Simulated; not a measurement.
The numbers below are computed, except where a source is named.
Correlation energies from several functionals, in hartree. Species: Mo+ [Kr] 4d5; Li [He] 2s1; Rb+ [Kr]; Bi3+ [Hg]; Fr4+ [Hg] 6p3. Level of theory: non-relativistic Kohn-Sham, exchange-only PBE, spin-polarised, spherical densities, point nucleus (a radial shooting solver on a logarithmic mesh with Libxc functionals). Every spin shell is full or empty, so the densities are truly spherical. Functionals are evaluated on that one density, not self-consistently.

functional      Mo+         Li      Rb+     Bi3+     Fr4+
PW92        -3.7951   -0.15050  -3.3251  -8.5218  -8.8823
PZ          -3.7879   -0.14987  -3.3232  -8.5298  -8.8894
Chachiyo    -3.7392   -0.14735  -3.2776  -8.4316  -8.7886
PBEsol      -2.3547  -0.064016  -2.0434  -5.6048  -5.8427
LYP         -1.9962  -0.053788  -1.7726  -4.4171  -4.5707
AM05        -3.5243   -0.13138  -3.0747  -8.0376  -8.3863
OP (B88)    -1.9286  -0.061814  -1.7147  -4.3366  -4.4839
TPSS        -2.0692  -0.048895  -1.7934  -5.0090  -5.2184
SCAN        -2.0698  -0.045953  -1.7828  -5.0376  -5.2505
r2SCAN      -2.0847  -0.045997  -1.7977  -5.0535  -5.2694

Timing: 5 timed runs behind this needed 0.09 to 0.32 s of wall time each (median 0.21 s), on one thread (processor not recorded).
